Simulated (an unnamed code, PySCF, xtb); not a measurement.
Gas-phase reaction 2 R1 + 2 R2 + 3 R3 → 6 P1 + P2, each structure at its B3LYP-D3(BJ)/def2-SVP stationary point, reached from a drawn start (curvature not checked).
P1: H2 (SMILES [H][H]), charge 0, multiplicity 1.
R1: H2O (SMILES O), charge 0, multiplicity 1.
R2: HF (SMILES F), charge 0, multiplicity 1.
R3: SiH4 (SMILES [SiH4]), charge 0, multiplicity 1.
P2, F2H6O2Si3 (SMILES F[Si](F)(O[SiH3])O[SiH3]) (charge 0, multiplicity 1, Z-matrix in Å and degrees):
```
O
Si 1 1.6234
F 2 1.6045 1 110.04
F 2 1.6066 3 106.30 1 118.64
O 2 1.6190 3 109.71 4 118.94
Si 1 1.6726 2 146.88 3 85.45
Si 5 1.6735 2 142.10 3 120.63
H 7 1.4845 5 107.55 2 176.64
H 6 1.4854 1 107.63 2 -158.93
H 6 1.4878 9 110.05 1 119.00
H 7 1.4885 8 110.20 5 -119.56
H 6 1.4887 9 110.18 10 121.19
H 7 1.4890 8 110.14 11 -120.94
```

```tsv
level	reaction energy (kcal/mol)	minus CCSD(T)/cc-pV(T+d)Z
GFN1-xTB	-170.60	-27.14
HF/cc-pV(T+d)Z	-139.90	3.56
HF/cc-pV(Q+d)Z	-140.98	2.48
SVWN5/def2-TZVPP	-131.46	12.01
PBE/def2-TZVPP	-126.38	17.08
PBE-D3(BJ)/def2-TZVPP	-129.57	13.90
BLYP/def2-TZVPP	-134.74	8.72
BLYP-D3(BJ)/def2-TZVPP	-141.88	1.58
B3LYP-D4/def2-TZVPP	-143.51	-0.05
PBE0-D3(BJ)/def2-TZVPP	-129.86	13.60
PBE0-D4/def2-TZVPP	-131.04	12.42
M06-2X/def2-TZVPP	-155.67	-12.21
wB97X-V/def2-TZVPP	-139.81	3.65
wB97M-V/def2-TZVPP	-142.26	1.20
MP2/cc-pV(D+d)Z	-128.95	14.51
MP2/cc-pV(T+d)Z	-151.94	-8.48
SCS-MP2/cc-pV(D+d)Z	-126.78	16.69
SCS-MP2/cc-pV(Q+d)Z	-149.14	-5.68
CCSD(T)/cc-pV(D+d)Z	-118.50	24.96
CCSD(T)/cc-pV(T+d)Z	-143.46	0.00
```

 The comparison column counts from a level with limits of its own.

P less R. No zero-point or thermal terms. One arrangement of each flexible species, with no search for the lowest.

Frozen-core correlation throughout.

The values were computed with the unnamed code (Gaussian basis) for Hartree–Fock, density functionals and correlated methods; PySCF for M06-2X and the D3/D4 terms; xtb for the GFN methods. Each number belongs to the level named beside it.

The unnamed code is a program for electronic structure.
